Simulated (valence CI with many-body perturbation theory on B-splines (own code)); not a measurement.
# Energy levels of Rg⁷⁰⁺

Computed by valence CI with perturbative core correlation (CI+MBPT): five valence electrons over a frozen Dirac-Fock core [Kr], radial functions for each j: 7 s, 7 p, 8 d, 6 f, 4 g, 1 h, with the one-electron correlation potential Σ1, the two-electron term Σ2, the three-electron term Σ3, Breit, model QED; selected CI, second order for the rest, scaled by the run's own slope (own B-spline code, finite nucleus).

No measured spectrum was set against this ion. As an estimate, large intervals hold to a few tenths of a per cent, small ones and those within an open d or f shell to about a per cent. The list stops below the first excitations out of the core. Only levels of the ground parity were solved; by the run's estimate the other parity begins above the list, which can be wrong where configurations are misplaced. The start configuration was taken from a lighter ion of the sequence.

Levels 1 to 10 of 10, with energies above the lowest level, (4d3/2^4 4d5/2) J=5/2. "Leading %" is the weight of the configuration and term that name the level; weights of strongly mixed levels are sums over their largest components and can fall short, so below about 35 % the name and the second component can differ from the true leading terms, or belong to a minority configuration. In the jj column 3d3/2^4 stands for four electrons in 3d with j = 3/2. Lifetimes count E1, E2, E3, M1 and M2 decay at the calculated energies, and are blank where another channel may lead or the interval is too uncertain; long ones can be off by a factor of two.

```tsv
No.	Configuration	Term	J	E (cm⁻¹)	Leading %	Lifetime	g	Leading jj
1	4d5	2D	5/2	0	29		1.211	4d3/2^4 4d5/2 (99 %)
2	4d5	6S	5/2	1133500	27	24.8 ns	1.307	4d3/2^3 4d5/2^2 (99 %)
3	4d5	4G	7/2	1194400	28	58.1 ns	1.168	4d3/2^3 4d5/2^2 (100 %)
4	4d5	2H	11/2	1205600	48		1.084	4d3/2^3 4d5/2^2 (100 %)
5	4d5	4D	3/2	1205900	36	29.1 ns	1.096	4d3/2^3 4d5/2^2 (100 %)
6	4d5	2G	9/2	1236200	39	26.0 μs	1.122	4d3/2^3 4d5/2^2 (100 %)
7	4d5	2D	5/2	1259400	43	2.29 μs	1.114	4d3/2^3 4d5/2^2 (99 %)
8	4d5	2F	7/2	1280200	40	1.46 μs	1.048	4d3/2^3 4d5/2^2 (100 %)
9	4d5	2S	1/2	1289700	38	8.37 μs	1.667	4d3/2^3 4d5/2^2 (99 %)
10	4d5	2D	3/2	1390200	68	575 ns	0.813	4d3/2^3 4d5/2^2 (99 %)
```

The ionisation energy to 4d4 3P_0 of the next ion comes out as 5192.6 eV. All 10 levels together are meant to be complete up to 2022700 cm⁻¹.

The run behind this needed 1.9 min (wall time) on one thread of Arm Neoverse N1. The host was shared with other jobs, which can slow a run.
